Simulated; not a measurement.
Reactions of `BCl`.

Program: an electronic-structure code. Geometries: PBE0-D4/def2-TZVP. ΔE: electronic, gas phase. CCSD(T)/CBS adds triple-zeta CCSD(T) − MP2 to the extrapolated MP2 energy (def2 sets, frozen cores). Small cases extrapolate CCSD(T) itself. Functionals use def2-TZVPP. For Ga outer-core shells are correlated without core-valence functions, which leaves a few kJ/mol of doubt a bond. Scalar relativity is left out up to krypton. Each species was taken in one conformer, which may not be the lowest. Close contacts that the SMILES don't draw, and that count in the energies: O···B 1.65 Å in `BC(O)OC`; O···B 1.70 Å in `BC(O)OBCl`.

```json
{"reaction": "`BCl` + `BNC` → `BN(B)C` + HCl", "CCSD/CBS(def2) (kJ/mol)": "-3", "B2PLYP (kJ/mol)": "2", "ωB97X-V (kJ/mol)": "1", "MP2/CBS(def2) (kJ/mol)": "-3", "CCSD(T)/CBS(def2) (kJ/mol)": "-3"}
{"reaction": "`BCl` + `C=CCB(C)F` → `BCB(C)F` + `C=CCl`", "CCSD/CBS(def2) (kJ/mol)": "100", "B2PLYP (kJ/mol)": "99", "ωB97X-V (kJ/mol)": "97", "MP2/CBS(def2) (kJ/mol)": "101", "CCSD(T)/CBS(def2) (kJ/mol)": "100"}
{"reaction": "`BCl` + `C=C(N)O` → `C=C(O)BCl` + NH₃", "CCSD/CBS(def2) (kJ/mol)": "-56", "B2PLYP (kJ/mol)": "-52", "ωB97X-V (kJ/mol)": "-46", "MP2/CBS(def2) (kJ/mol)": "-59", "CCSD(T)/CBS(def2) (kJ/mol)": "-59"}
{"reaction": "`BCl` + `COCS` → `SCOBCl` + CH₄", "CCSD/CBS(def2) (kJ/mol)": "-226", "B2PLYP (kJ/mol)": "-229", "ωB97X-V (kJ/mol)": "-222", "MP2/CBS(def2) (kJ/mol)": "-233", "CCSD(T)/CBS(def2) (kJ/mol)": "-227"}
{"reaction": "`BCl` + `[NH2][GaH2]` → `B[NH][GaH2]` + HCl", "CCSD/CBS(def2) (kJ/mol)": "-37", "B2PLYP (kJ/mol)": "-37", "ωB97X-V (kJ/mol)": "-36", "MP2/CBS(def2) (kJ/mol)": "-36", "CCSD(T)/CBS(def2) (kJ/mol)": "-37"}
{"reaction": "`BCl` + `BC(O)OC` → `BC(O)OBCl` + CH₄", "CCSD/CBS(def2) (kJ/mol)": "-217", "B2PLYP (kJ/mol)": "-217", "ωB97X-V (kJ/mol)": "-212", "MP2/CBS(def2) (kJ/mol)": "-223", "CCSD(T)/CBS(def2) (kJ/mol)": "-217"}
{"reaction": "`BCl` + `F[SiH2]O[SiH2][SiH3]` → `BO[SiH2]F` + `[SiH3][SiH2]Cl`", "CCSD/CBS(def2) (kJ/mol)": "-32", "B2PLYP (kJ/mol)": "-33", "ωB97X-V (kJ/mol)": "-33", "MP2/CBS(def2) (kJ/mol)": "-33", "CCSD(T)/CBS(def2) (kJ/mol)": "-32"}
{"reaction": "`BCl` + `O[SiH]([SiH3])Cl` → `BO[SiH]([SiH3])Cl` + HCl", "CCSD/CBS(def2) (kJ/mol)": "-39", "B2PLYP (kJ/mol)": "-37", "ωB97X-V (kJ/mol)": "-37", "MP2/CBS(def2) (kJ/mol)": "-35", "CCSD(T)/CBS(def2) (kJ/mol)": "-38"}
{"reaction": "`BCl` + `[SiH3][SiH2]N[SiH2]Cl` → `BN([SiH2][SiH3])[SiH2]Cl` + HCl", "CCSD/CBS(def2) (kJ/mol)": "-26", "B2PLYP (kJ/mol)": "-23", "ωB97X-V (kJ/mol)": "-24", "MP2/CBS(def2) (kJ/mol)": "-27", "CCSD(T)/CBS(def2) (kJ/mol)": "-28"}
{"reaction": "`BCl` + `OOO` → `OBCl` + `OO`", "CCSD/CBS(def2) (kJ/mol)": "-442", "B2PLYP (kJ/mol)": "-427", "ωB97X-V (kJ/mol)": "-416", "MP2/CBS(def2) (kJ/mol)": "-454", "CCSD(T)/CBS(def2) (kJ/mol)": "-435"}
```

Largest T1 diagnostic: 0.015, for `OOO`.

Extrapolated directly: `BCl` + `OOO` → `OBCl` + `OO`.

Wall-clock times of runs on species here (2 to 15 atoms): PBE0-D4/def2-TZVPP single point (27 runs), 0.2 to 8 s each on 2 to 4 threads, plus one NVIDIA H100 GPU for one of the runs; wB97X-V/def2-TZVPP single point (27 runs), 0.6 to 14 s each on 2 to 4 threads, plus one NVIDIA H100 GPU for one of the runs; CCSD(T)/def2-TZVPP single point (27 runs), 0.25 s to 8.8 min each on 2 to 4 threads, plus one NVIDIA H100 GPU for 3 of the runs; PBE0-D4/def2-TZVP relaxation (27 runs), 0.65 to 84 s each on 2 to 4 threads, plus one NVIDIA H100 GPU for one of the runs; PBE0-D4/def2-TZVP vibrational analysis (20 runs), 1.5 s to 6.3 min each on 2 to 4 threads. They ran on various AMD EPYC, Arm Neoverse and Intel Xeon processors (where recorded). Some hosts and some GPUs were shared with other jobs. The program was a development build.
